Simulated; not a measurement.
`FC(F)C1CO1` + `OC(F)(F)F` → `FC(F)OC(F)(F)F` + `C1CO1` at 298.15 K and 1 bar (substitution at a C–C bond).

Program: an electronic-structure code. Geometries: PBE0-D4/def2-TZVP. ΔE: electronic, gas phase. CCSD(T)/CBS is the MP2 limit (def2-TZVPP, def2-QZVPP) plus CCSD(T) − MP2 in def2-TZVPP, frozen cores. Each species was taken in one conformer, which may not be the lowest.

| species | CCSD(T)/CBS energy (Eh) | H − E (kJ/mol) | S (J/(mol·K)) |
| --- | --- | --- | --- |
| `FC(F)C1CO1` | -391.26579 | 204.5 | 317.8 |
| `OC(F)(F)F` | -413.21409 | 90.7 | 289.8 |
| `FC(F)OC(F)(F)F` | -650.83987 | 133.1 | 362.0 |
| `C1CO1` | -153.62649 | 162.3 | 242.1 |

H − E and S are ideal-gas, rigid-rotor, harmonic terms from PBE0-D4/def2-TZVP, for one conformer and one mirror image of each species. 1 Eh = 2625.50 kJ/mol, R = 8.31446 J/(mol·K).

Q: By hand: ΔE, ΔH, ΔS and ΔG.

A: ΔE = (-650.83987) + (-153.62649) − (-391.26579) − (-413.21409) = 0.01352 Eh = 35.5 kJ/mol. Δ(H − E) = 133.1 + 162.3 − 204.5 − 90.7 = 0.2, so ΔH = 35.7 kJ/mol. ΔS = 362.0 + 242.1 − 317.8 − 289.8 = -3.5 J/(mol·K). ΔG = 35.7 − 298.15 × (-3.5)/1000 = 36.7 kJ/mol.

Q: By hand: the equilibrium constant, and the temperature at which ΔG would vanish if ΔH and ΔS stayed fixed.

A: log₁₀ K = −ΔG/(RT ln 10) = -6.4. ΔH and −TΔS have one sign here, so there is no such temperature. One of them is within its doubt of zero, so this could turn.

The number of gas molecules stays the same, so ΔS is small and ΔH decides. A doubt of 5 kJ/mol in ΔE shifts log₁₀ K by 0.9 here. Other conformers and mirror images would add mixing entropy, several J/(mol·K) or more a flexible species. Modes under 60 cm⁻¹, often nearly free rotors, make the harmonic entropy too high. These are equilibria of isolated gas molecules and say nothing of rates. Largest T1 diagnostic: 0.012 (customary marks: 0.02 for closed shells, 0.045 for open ones).

Wall-clock times of runs on species here (6 to 10 atoms): PBE0-D4/def2-TZVPP single point (4 runs), 1.4 to 6.5 s each on 2 to 4 threads; MP2/def2-QZVPP single point (4 runs), 7 to 32 s each on 2 to 4 threads, plus one NVIDIA H100 GPU for one of the runs; PBE0-D4/def2-TZVP relaxation (4 runs), 6.5 to 65 s each on 2 to 4 threads; PBE0-D4/def2-TZVP vibrational analysis (4 runs), 15 s to 5.8 min each on 2 to 4 threads. The processor was Arm Neoverse V2 (where recorded). Some hosts and some GPUs were shared, and the program was a development build.
